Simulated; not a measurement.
`[CH3][Al]([OH])[AlH2]` + NH₃ → `[CH3][Al]([NH2])[OH]` + `[AlH3]` at 700 K and 1 bar (cleavage of the Al–Al bond).

Calculated with an electronic-structure code (gas phase, PBE0-D4/def2-TZVP geometries, no zero-point term in ΔE). CBS: MP2 limit from def2 TZ/QZ plus the TZ coupled-cluster correction, frozen cores. This one scheme is used for every species. Each species was taken in one conformer, which may not be the lowest.

| species | CCSD(T)/CBS energy (Eh) | H − E (kJ/mol) | S (J/(mol·K)) |
| --- | --- | --- | --- |
| `[CH3][Al]([OH])[AlH2]` | -600.90874 | 248.3 | 504.7 |
| NH₃ | -56.50880 | 116.9 | 226.5 |
| `[CH3][Al]([NH2])[OH]` | -413.67161 | 274.0 | 461.1 |
| `[AlH3]` | -243.78045 | 80.2 | 251.4 |

H − E and S are ideal-gas, rigid-rotor, harmonic terms from PBE0-D4/def2-TZVP, for one conformer and one mirror image of each species. 1 Eh = 2625.50 kJ/mol, R = 8.31446 J/(mol·K).

Task: By hand: ΔE, ΔH, ΔS and ΔG.

Result: ΔE = (-413.67161) + (-243.78045) − (-600.90874) − (-56.50880) = -0.03452 Eh = -90.6 kJ/mol. Δ(H − E) = 274.0 + 80.2 − 248.3 − 116.9 = -11.0, so ΔH = -101.6 kJ/mol. ΔS = 461.1 + 251.4 − 504.7 − 226.5 = -18.7 J/(mol·K). ΔG = -101.6 − 700 × (-18.7)/1000 = -88.5 kJ/mol.

Task: By hand: the equilibrium constant, and the temperature at which ΔG would vanish if ΔH and ΔS stayed fixed.

Result: log₁₀ K = −ΔG/(RT ln 10) = 6.6. ΔG = 0 at ΔH/ΔS = 5433 K, far beyond where these terms or the molecules hold.

ΔH outweighs TΔS. A doubt of 5 kJ/mol in ΔE shifts log₁₀ K by 0.4 here. Other conformers and mirror images would add mixing entropy, several J/(mol·K) or more a flexible species. Modes under 60 cm⁻¹, often nearly free rotors, make the harmonic entropy too high. These are equilibria of isolated gas molecules and say nothing of rates. Largest T1 diagnostic: 0.012 (customary marks: 0.02 for closed shells, 0.045 for open ones).

Wall times of runs on species here (4 to 10 atoms): PBE0-D4/def2-TZVP relaxation (4 runs), 1.1 s to 3.6 min each; PBE0-D4/def2-TZVP vibrational analysis (4 runs), 6 s to 2.6 min each. They ran on 2 threads of AMD EPYC 7R13 or Arm Neoverse V1 (where recorded). Some hosts were shared with other jobs. The program was a development build.
